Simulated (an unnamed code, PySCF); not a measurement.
Ways to break one bond of C[SiH](Cl)N[SiH3]:

A. C[SiH](Cl)N[SiH3] → C[Si@H](Cl)N[SiH2] + H atom
B. C[SiH](Cl)N[SiH3] -> [CH2][Si@H](Cl)N[SiH3] + H atom
C. C[SiH](Cl)N[SiH3] -> C[Si@H](Cl)[N][SiH3] + H atom
D. C[SiH](Cl)N[SiH3] -> C[Si](Cl)N[SiH3] + H atom

Quantity: bond dissociation energy (enthalpy at 298 K, with B3LYP-D3(BJ) rigid-rotor harmonic-oscillator terms), kcal/mol. Structures are relaxed separately at B3LYP-D3(BJ)/def2-TZVP in the unnamed code, one conformer each, not searched for the lowest. Frequencies are from the unnamed code or PySCF. Correlated levels leave the core frozen unless marked. UHF or UKS for open shells. No spin-orbit coupling. Non-relativistic. CBS(X,Y): correlation extrapolated as X^-3; Hartree-Fock from the larger set.

|  | HF/cc-pV(T+d)Z (unnamed code) | HF/cc-pV(Q+d)Z (unnamed code) | RI-MP2/cc-pV(Q+d)Z (unnamed code) | CCSD(T)/CBS(cc-pV(T+d)Z,cc-pV(Q+d)Z) (unnamed code) |
|---|---|---|---|---|
| A | 72.3 | 72.4 | 89.4 | ? |
| B | 74.4 | 74.3 | 101.5 | ? |
| C | 80.7 | 80.8 | 114.8 | ? |
| D | 74.4 | 74.5 | 91.8 | ? |

Question: Complete the blanks.

Answer: 
- A, CCSD(T)/CBS(cc-pV(T+d)Z,cc-pV(Q+d)Z) (unnamed code): 91.9
- B, CCSD(T)/CBS(cc-pV(T+d)Z,cc-pV(Q+d)Z) (unnamed code): 101.8
- C, CCSD(T)/CBS(cc-pV(T+d)Z,cc-pV(Q+d)Z) (unnamed code): 111.4
- D, CCSD(T)/CBS(cc-pV(T+d)Z,cc-pV(Q+d)Z) (unnamed code): 94.4
